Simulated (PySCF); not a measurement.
CH$_{4}$OSn (SMILES C[O][SnH]), singlet, geometry from GFN2-xTB (such geometries of metal compounds can be far from the true shape) (core potentials on Sn).

Input for PySCF:
```python
from pyscf import gto, scf, dft, solvent

mol = gto.Mole()
mol.atom = '''
    Sn   -0.24494226   -0.36362138    0.51519749
    H    -1.89491268   -0.58382949   -0.41661449
    O     0.81411422    0.73246263   -0.77214149
    C     0.84160619    1.37578977   -2.01982171
    H     1.02881711    2.44174510   -1.86993249
    H     1.65157198    0.95699923   -2.62177303
    H    -0.10091442    1.25171441   -2.55549237
'''
mol.basis = 'def2-svp'
mol.ecp = {'Sn': 'def2-svp'}
mol.verbose = 3
mol.build()

mf = dft.RKS(mol)
mf.xc = 'pbe0'
mf = mf.PCM()
mf.with_solvent.method = 'IEF-PCM'
mf.with_solvent.eps = 2.3741
mf.kernel()
mf.analyze()
```

Question: Give the HOMO energy at the level PBE0/def2-SVP, IEF-PCM(toluene) (PySCF).

Answer: -6.57 eV

Question: What HOMO-LUMO gap does PBE0/def2-SVP, IEF-PCM(toluene) give?

Answer: 4.33 eV

Question: Give the dipole moment at the level PBE0/def2-SVP, IEF-PCM(toluene).

Answer: 0.34 D

Question: Estimate the total energy that PBE0/def2-SVP, IEF-PCM(toluene) returns for this input.

Answer: -329.7966 Eh
